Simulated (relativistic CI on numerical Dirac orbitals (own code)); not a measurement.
# Level scheme of Ac XVII

Computed by Dirac-Coulomb-Breit CI, separate exchange-only KLI orbitals for each configuration, a model potential for QED, unscaled Slater integrals (own radial code, finite nucleus).

Configurations in the expansion (outside the closed core [Kr] 4d10 4f14): 5s2.5p6.5d5, 5s2.5p6.5d4.5f, 5s2.5p5.5d6, 5s2.5p6.5d4.6s, 5s2.5p6.5d4.6p, 5s.5p6.5d6, 5s2.5p6.5d3.5f.6s, 5s2.5p6.5d3.6s.6p, 5s2.5p6.5d4.7s, 5s2.5p6.5d3.6s2, 5s2.5p6.5d2.5f.6s2, 5s2.5p6.5d2.6s2.6p, 5s2.5p6.5d2.6s2.7s, 5p6.5d7, 5p5.5d8. Double excitations out of closed p, d and f shells are left out; levels of such configurations are missing from the list, as are those of other unlisted configurations, and high levels can miss mixing partners.

The lowest level is 5s2.5p6.5d5 4P_5/2, with 31 % of that term; Hund's rules for 5s2.5p6.5d5 give 6S with J = 5/2, of which the calculation keeps J, while another term leads.

| No. | Configuration | Term | J | E (eV) | % | Next component (%) | jj configuration (%) |
| --- | --- | --- | --- | --- | --- | --- | --- |
| 1 | 5s2.5p6.5d5 | 4P | 5/2 | 0.0000 | 31 | 27 6S | 5d5/2 (82) |
| 2 | 5s2.5p6.5d5 | 6S | 5/2 | 4.9863 | 37 | 24 2F | 5d3/2^3 5d5/2^2 (73) |
| 3 | 5s2.5p6.5d5 | 4G | 7/2 | 7.6772 | 39 | 22 2F | 5d3/2^3 5d5/2^2 (98) |
| 4 | 5s2.5p6.5d5 | 4D | 3/2 | 7.8528 | 42 | 33 4P | 5d3/2^3 5d5/2^2 (96) |
| 5 | 5s2.5p6.5d5 | 4G | 11/2 | 8.2367 | 43 | 37 2H | 5d3/2^3 5d5/2^2 (96) |
| 6 | 5s2.5p6.5d5 | 4G | 9/2 | 8.9886 | 43 | 21 2G | 5d3/2^3 5d5/2^2 (90) |
| 7 | 5s2.5p6.5d5 | 4D | 5/2 | 9.3459 | 37 | 17 2D | 5d3/2^3 5d5/2^2 (80) |
| 8 | 5s2.5p6.5d5 | 4P | 1/2 | 9.7017 | 53 | 23 4D | 5d3/2^3 5d5/2^2 (80) |
| 9 | 5s2.5p6.5d5 | 2F | 7/2 | 10.6700 | 37 | 26 2G | 5d3/2^3 5d5/2^2 (92) |
| 10 | 5s2.5p6.5d5 | 2D | 5/2 | 12.6037 | 34 | 21 4G | 5d3/2^2 5d5/2^3 (72) |
| 11 | 5s2.5p6.5d5 | 2D | 3/2 | 13.1393 | 53 | 25 4F | 5d3/2^3 5d5/2^2 (70) |
| 12 | 5s2.5p6.5d5 | 4D | 7/2 | 14.0072 | 51 | 36 4G | 5d3/2^2 5d5/2^3 (96) |
| 13 | 5s2.5p6.5d5 | 2I | 11/2 | 14.4209 | 54 | 43 4G | 5d3/2^2 5d5/2^3 (96) |
| 14 | 5s2.5p6.5d5 | 4G | 9/2 | 14.8183 | 50 | 40 2G | 5d3/2^2 5d5/2^3 (90) |
| 15 | 5s2.5p6.5d5 | 4D | 1/2 | 15.1037 | 74 | 14 4P | 5d3/2^2 5d5/2^3 (94) |
| 16 | 5s2.5p6.5d5 | 4P | 3/2 | 15.5863 | 52 | 32 4F | 5d3/2^2 5d5/2^3 (93) |
| 17 | 5s2.5p6.5d5 | 2I | 13/2 | 15.7077 | 100 |  | 5d3/2^2 5d5/2^3 (100) |
| 18 | 5s2.5p6.5d5 | 2F | 5/2 | 16.0101 | 41 | 26 4D | 5d3/2^2 5d5/2^3 (91) |
| 19 | 5s2.5p6.5d5 | 2H | 9/2 | 17.3375 | 52 | 47 4F | 5d3/2^2 5d5/2^3 (100) |
| 20 | 5s2.5p6.5d5 | 2G | 7/2 | 17.7543 | 61 | 34 2F | 5d3/2^2 5d5/2^3 (99) |
| 21 | 5s2.5p6.5d5 | 4F | 5/2 | 17.9600 | 59 | 24 2D | 5d3/2^2 5d5/2^3 (95) |
| 22 | 5s2.5p6.5d5 | 2D | 3/2 | 18.5305 | 87 | 5 4F | 5d3/2^2 5d5/2^3 (70) |
| 23 | 5s2.5p6.5d5 | 2S | 1/2 | 19.3642 | 42 | 30 4P | 5d3/2^2 5d5/2^3 (66) |
| 24 | 5s2.5p6.5d5 | 2F | 7/2 | 19.4443 | 42 | 41 2G | 5d3/2^2 5d5/2^3 (88) |
| 25 | 5s2.5p6.5d5 | 2G | 9/2 | 21.1237 | 69 | 17 2H | 5d3/2^2 5d5/2^3 (87) |
| 26 | 5s2.5p6.5d5 | 4P | 5/2 | 21.2401 | 35 | 26 2F | 5d3/2 5d5/2^4 (87) |
| 27 | 5s2.5p6.5d5 | 4F | 7/2 | 23.1218 | 33 | 29 2F | 5d3/2 5d5/2^4 (97) |
| 28 | 5s2.5p6.5d5 | 2H | 11/2 | 23.7814 | 60 | 27 2I | 5d3/2 5d5/2^4 (98) |
| 29 | 5s2.5p6.5d5 | 2D | 3/2 | 23.8145 | 49 | 22 4D | 5d3/2 5d5/2^4 (80) |
| 30 | 5s2.5p6.5d5 | 2D | 5/2 | 24.3959 | 66 | 22 2F | 5d3/2^2 5d5/2^3 (59) |

Energies count from the lowest computed level. Filled j subshells are mostly left out of the jj labels.

The mean weight of the leading LS term, summed over parents, in these 30 levels is 51 %, and that of the leading jj configuration (from the same eigenvectors) 87 %, so jj coupling describes them better and the LS labels are nominal.

At this charge energies of transitions that change n are usually good to better than 1 %, and those within a shell (Δn = 0) to a few per cent. Terms inside the open d or f shell come out 10 to 20 % too wide with unscaled integrals.

LS names give the leading component of a level, which can be under half, so a name can repeat, a term be missing and a line seem to break the LS rules.

Run time: the calculation behind this took 2.7 s (wall time) on one thread of Arm Neoverse N1. The host was shared with other jobs, which can slow a run.
